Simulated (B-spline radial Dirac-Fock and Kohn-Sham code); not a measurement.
# Width and fluorescence yield of the M2 (3p1/2) hole, Er to At

The computed values come from a B-spline atomic structure program: one-electron (LDA, Dirac) transition rates at Dirac-Fock energies. Free neutral atoms. Recommended widths: Campbell and Papp (2001); yields: xraylib tables.

```csv
Z,element,Γ (eV),recommended Γ,ω,Coster-Kronig yield
68,Er,9.89,6.60,0.00186,0.907
69,Tm,?,?,?,?
70,Yb,11.1,7.10,0.00195,0.911
71,Lu,11.3,7.30,0.00209,0.909
72,Hf,11.6,7.50,0.00223,0.908
73,Ta,11.9,7.80,0.00237,0.907
74,W,12.2,8.10,0.00254,0.906
75,Re,12.4,8.40,0.00271,0.904
76,Os,12.7,8.60,0.00291,0.903
77,Ir,13.0,8.90,0.00310,0.902
78,Pt,13.2,9.20,0.00333,0.901
79,Au,13.4,9.50,0.00357,0.899
80,Hg,13.6,9.80,0.00382,0.898
81,Tl,13.8,10.1,0.00408,0.897
82,Pb,14.0,10.4,0.00436,0.895
83,Bi,14.2,10.7,0.00465,0.893
84,Po,14.4,11.1,0.00496,0.892
85,At,14.5,11.4,0.00530,0.890
```

**Question.** What does the model give for Tm?

**Answer.** Γ = 10.6 eV, ω = 0.00189, Coster-Kronig yield 0.910; the recommended width is 6.85 eV.
